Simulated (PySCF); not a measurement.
Method: TPSSh-D3(BJ)/def2-TZVP // BP86-D3(BJ)/def2-SVP (PySCF). Isolated molecules, 0 K electronic values unless said otherwise. 

Reference species: [Mo(CH3)6] (neutral, multiplicity 1).

```
Item                                   Result
-------------------------------------  ------
charge on the central atom (Mulliken)  0.82 e
dipole moment                          1.39 D
```

Changed species: [Mo(F)(CH3)5] (5 of 6 F replaced by CH3; the reference has 6 of 6 F replaced by CH3).

Q: What does the change do to the charge on the central atom (Mulliken) and dipole moment?

A: the charge on the central atom (Mulliken) goes up by 0.14 e, to 0.96 e; the dipole moment drops by 0.07 D, to 1.32 D.
